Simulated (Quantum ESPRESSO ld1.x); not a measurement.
Values are calculated unless marked as measured or tabulated.
Bk2+, 95 electrons, occupied as [Rn] 5f9. Code: ld1.x of Quantum ESPRESSO 7.5. Model: Dirac Kohn-Sham, PBEsol, spin-unpolarised, spherical densities, point nucleus; open shells are shared between the two j in proportion to 2j + 1.

Normalised radial functions P(r) = r R(r) (large component), r in bohr:

```
   r/bohr * 6p1/2, o 6p3/2, + 7s1/2 (the largest magnitude, 0.972, reaches the edge; | marks zero, & curves that meet)
0.0005174                             &+
0.0007068                             &+
0.0009734                             &+
  0.00133                             o&
 0.001817                             o&
 0.002502                             o&
 0.003418                             o&
 0.004707                             |&*
  0.00643                             |&*
 0.008785                             |+o*
   0.0121                             + o *
  0.01653                            +|  o *
  0.02258                            +|   o*
  0.03109                           + |   *o
  0.04248                           + |* o
  0.05803                          *  &
  0.07992                      *  o   | +
   0.1092                       &     |  +
   0.1504                           o + *
   0.2054                         +   |     o  *
   0.2806                          +  |     * o
   0.3865                     *     o |  +
    0.528               * o           |    +
   0.7213                      o    +*|
   0.9933                    +        |          o        *
    1.357                        +    |                       o  *
    1.854                             |      +            * o
    2.553                             |       *    o   +
    3.488                             | * o            +
    4.803                             *o        +
    6.562                             &  +
    8.965                             &
```

6p1/2: eigenvalue -47.251 eV, 4 radial nodes at r = 0.0477, 0.142, 0.328, 0.733 bohr, <r> = 1.49 bohr, 90 % of the charge inside 2.15 bohr. 6p3/2: eigenvalue -35.014 eV, 4 radial nodes at r = 0.0583, 0.163, 0.371, 0.831 bohr, <r> = 1.75 bohr, 90 % of the charge inside 2.53 bohr. 7s1/2 (empty): eigenvalue -15.042 eV, 6 radial nodes at r = 0.0139, 0.0581, 0.149, 0.326, 0.685, 1.58 bohr, <r> = 3.34 bohr, 90 % of the charge inside 4.77 bohr.

Time and hardware: the calculation behind this took 1.2 s (wall time) on one thread (processor not recorded).
